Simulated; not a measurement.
Candidate structures and what became of them. CH8OSi2, drawn as OC[SiH2][SiH3]. Multiplicity 1 throughout.

Start A:

```xyz
12

O     -1.7517    -0.2283    -1.6060
C     -0.3932    -0.0181    -1.3405
Si     0.0904    -0.8690     0.2545
Si     0.8539     0.6520     1.6996
H     -1.9495     0.2425    -2.4574
H      0.2361    -0.3981    -2.1759
H     -0.2109     1.0706    -1.2296
H      1.1436    -1.8584    -0.0171
H     -1.0841    -1.5431     0.8270
H      2.0272     1.3248     1.1229
H     -0.1992     1.6417     1.9708
H      1.2375    -0.0165     2.9517
```
Charge 0, spin multiplicity 1.

Method: B3LYP (VWN5)/def2-TZVP, restricted.

```tsv
	start	first stationary point	final structure	point group; torsions O1-C2-Si3-Si4, H5-O1-C2-Si3, C2-Si3-Si4-H10 (°)	ΔE (kcal/mol)
A	torsions set: O1-C2-Si3-Si4 = -120 deg, H5-O1-C2-Si3 = 180 deg, C2-Si3-Si4-H10 = -60 deg	minimum	same bonds	Cs; 180, -180, -59	0.4
B	force-field geometry of the drawing	minimum	same bonds	C1; 177, -61, 61	0.4
C	torsions set: O1-C2-Si3-Si4 = -60 deg, H5-O1-C2-Si3 = -60 deg, C2-Si3-Si4-H10 = 0 deg	minimum	same bonds	C1; -59, -64, -56	0.4
D	torsions set: O1-C2-Si3-Si4 = 0 deg, H5-O1-C2-Si3 = -60 deg, C2-Si3-Si4-H10 = -60 deg	minimum	same bonds	C1; -59, -64, -56	0.4
E	flat 2D drawing with 0.05 A of noise	minimum	same bonds	C1; -53, -179, -170	0.0
F	torsions set: O1-C2-Si3-Si4 = 60 deg, H5-O1-C2-Si3 = 120 deg, C2-Si3-Si4-H10 = 180 deg	minimum	same bonds	C1; 53, 179, 171	0.0
G	torsions set: O1-C2-Si3-Si4 = 180 deg, H5-O1-C2-Si3 = 180 deg, C2-Si3-Si4-H10 = -60 deg	minimum	same bonds	Cs; 180, -180, -60	0.4
```

ΔE is the electronic energy of the final structure above the lowest one found. Bonds are judged by distance (1.2 times the sum of covalent radii, 1.32 for bridging hydrogen, 1.5 where pieces are held stiffly; atoms across a flat four-ring of two O, N, S or halogen bridges, and doubly bridged s-block atoms, are not joined). These are local relaxations, not a global search.
